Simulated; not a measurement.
Gas-phase electronic energies from the program, PBE0-D4/def2-TZVP geometries. CBS: MP2 limit from def2 TZ/QZ plus the TZ coupled-cluster correction, frozen cores. This one scheme is used for every species. Functionals use def2-TZVPP. For Ge outer-core shells are correlated without core-valence functions, which leaves a few kJ/mol of doubt a bond. Scalar relativity is left out up to krypton. Each species was taken in one conformer, which may not be the lowest.

`B[O][GeH3]` + `OC(O)O` → `OC(O)[O][GeH3]` + `BO`  (ligand exchange at a Ge–O bond)

`B[O][GeH3]`:

Cartesian coordinates in Å:
```
B 1.216 0.990 0.132
O -0.115 0.840 0.080
Ge -1.003 -0.712 -0.099
H 1.951 0.035 0.057
H 1.651 2.103 0.256
H -1.834 -0.577 -1.379
H -1.894 -0.833 1.143
H 0.028 -1.846 -0.189
```

`OC(O)O`:

```xyz
8

O     1.291   -0.410    0.333
C     0.169    0.168   -0.213
O    -0.275    1.185    0.615
O    -0.901   -0.727   -0.343
H     1.087   -0.600    1.258
H     0.480    0.545   -1.197
H    -1.223    1.273    0.480
H    -0.628   -1.434   -0.934
```

`OC(O)[O][GeH3]`:

Cartesian coordinates in Å:
```
O 0.055 -0.721 1.218
C -0.509 -0.870 -0.063
O -1.798 -1.356 -0.010
O -0.492 0.367 -0.653
Ge 0.969 1.401 -0.467
H 0.079 -1.586 1.637
H 0.061 -1.611 -0.644
H -2.348 -0.649 0.350
H 0.793 2.426 -1.594
H 0.976 2.075 0.908
H 2.214 0.526 -0.681
```

`BO`:

Z-matrix (Å, degrees):
```
B
O 1 1.348
H 1 1.196 2 116.8
H 1 1.202 2 120.7 3 -180.0
H 2 0.961 1 113.5 3 180.0
```

```
             level  ΔE (kcal/mol)
            PBE-D4           -1.2
            B2PLYP           -0.7
SCS-MP2/def2-TZVPP           -1.1
      HF/CBS(def2)            0.3
```

(1) What does CCSD(T)/CBS give? (An estimate is asked.)

Largest T1 diagnostic among the species: 0.014.

Results:

(1) The calculation gave: -1.2 kcal/mol. The listed levels differ from it by 0.0, 0.5, 0.1, 1.5 kcal/mol.

The D4 term adds −0.8 kcal/mol with B3LYP and −0.5 kcal/mol with PBE0; it sums over pairs of atoms, weighted by their polarisabilities, and B3LYP, whose exchange is more repulsive, gets the larger term. In def2-TZVPP, CCSD(T) changes the Hartree–Fock value by −1.3 kcal/mol (the triples alone add −0.2 kcal/mol) and MP2 changes it by −1.5 kcal/mol.

B3LYP here is the variant with VWN-RPA as its local correlation; programs differ in this.

CCSD(T)/CBS has its own doubt, a few kJ/mol and more with outer-core shells, so smaller differences from it don't rank the levels.

Wall-clock times of runs on species here (5 to 11 atoms): PBE-D4/def2-TZVPP single point (4 runs), 0.75 to 3.1 s each on 2 to 4 threads; PBE0-D4/def2-TZVPP single point (4 runs), 0.65 to 4.2 s each on 2 to 4 threads; PBE0-D4/def2-TZVP relaxation (4 runs), 3.9 to 51 s each on 2 to 4 threads; CCSD(T)/def2-TZVPP single point (4 runs), 2.5 s to 6.8 min each on 2 to 4 threads; PBE0-D4/def2-TZVP vibrational analysis (3 runs), 13 to 89 s each on 2 threads. They ran on Arm Neoverse V1 or Arm Neoverse V2 (where recorded). Some hosts were shared, so the times are rough. The program was a development build.
